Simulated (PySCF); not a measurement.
Species: MnO4 (charge -1 and singlet state).
Atom-mapped SMILES: `[O:1]=[Mn:2](=[O:3])(=[O:4])[O-:5]`

The closed-shell ground state was solved at several levels (PySCF, density fitting, gas phase, non-relativistic). Isolated species at its PBE0-D3(BJ)/def2-SVP geometry, gas phase. The geometry's basis has no diffuse functions, a weakness for an anion. No diffuse functions stand in pcSseg-0 and pcSseg-2, which bears on an anion's orbital energies.

| level | basis functions | HOMO (eV) | LUMO (eV) | gap (eV) |
| --- | --- | --- | --- | --- |
| PBE0/pcSseg-0 | 63 | -2.31 | 2.47 | 4.78 |
| mPW1PW91/pcSseg-2 | 217 | -3.15 | 1.65 | 4.80 |
| OPBE/pcSseg-2 | 217 | -1.42 | 1.28 | 2.70 |
| PBE0/pcSseg-2 | 217 | -3.11 | 1.69 | 4.80 |
| KT2/pcSseg-2 | 217 | -1.65 | 1.00 | 2.65 |
| B97-D/pcSseg-2 | 217 | -1.57 | 1.06 | 2.63 |
| BP86/pcSseg-2 | 217 | -1.68 | 1.00 | 2.68 |

What might LDA/pcSseg-2 (217 basis functions) give for the same quantities?

HOMO -1.82 eV, LUMO 0.84 eV, gap 2.66 eV.

Timing: 8 timed runs behind this (inputs of 5 atoms) took 4.3 to 50 s of wall time each (median 40 s), on one thread (processor not recorded). For example: PBE0/pcSseg-0 NMR shielding, 4.3 s; OPBE/pcSseg-2 NMR shielding, 50 s. The times give a sense of scale, and aren't a controlled comparison.
